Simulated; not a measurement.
Consider the ligand exchange at the Al–O bond: `C[O][Al]([CH3])[SiH3]` + HCl → `[CH3][Al]([SiH3])[Cl]` + CH₃OH.

Calculated with an electronic-structure code (gas phase, PBE0-D4/def2-TZVP geometries, no zero-point term in ΔE). CCSD(T)/CBS is the MP2 limit (def2-TZVPP, def2-QZVPP) plus CCSD(T) − MP2 in def2-TZVPP, frozen cores. This one scheme is used for every species. Functionals use def2-TZVPP. Each species was taken in one conformer, which may not be the lowest.

```csv
level,ΔE (kcal/mol)
RPA@PBE/def2-TZVPP,-5.9
SCS-MP2/def2-QZVPP,-7.5
```

Question: What does CCSD(T)/CBS give? (Best estimate.)

Answer: Computed: -7.8 kcal/mol. The listed levels differ from it by 1.9, 0.3 kcal/mol.

Largest T1 diagnostic among the species: 0.013.

Leaving LDA and LC-ωPBE aside and taking each functional with its dispersion term where it has one, the values, not all of them listed here, spread over 3.0 kcal/mol, from HSE06-D4 to BLYP-D4. LDA lies +2.1 kcal/mol from PBE without D4. From PBE to PBE0 (25 % exact exchange), in def2-TZVPP and without D4, ΔE moves by −1.0 kcal/mol. At CCSD(T), def2-SVP lies +1.5 kcal/mol from the extrapolated value and def2-TZVPP +1.1 kcal/mol.

CCSD(T)/CBS has its own doubt, a few kJ/mol and more with outer-core shells, so smaller differences from it don't rank the levels.

Wall times of runs on species here (2 to 14 atoms): CCSD(T)/def2-SVP single point (4 runs), 0.1 to 6 s each; PBE0-D4/def2-TZVP vibrational analysis (4 runs), 1.5 s to 3.8 min each. They ran on 2 to 4 threads of Intel Xeon Platinum 8259CL (where recorded). Some hosts were shared, so the times are rough. The program was a development build.
